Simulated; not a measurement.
Input:

Input:
```yaml
crystal:
  periodic: [false, false, false]
  atoms:
    - {symbol: Pb, position_ang: [-0.00000000, -0.00000000, -0.78916918]}
    - {symbol: Br, position_ang: [0.00000000, 0.00000000, 1.84891064]}
basis:
  gaussian:
    orbitals: def2-TZVPD
hamiltonian:
  xc: {name: SVWN5}
magnetization: {spin_polarized: true, initial_magnetization: 1}
output: {forces: true}
```

### Question
What final total energy does it print?

### Answer
-2763.27148 Eh (SVWN5/def2-TZVPD). The basis has 113 functions.
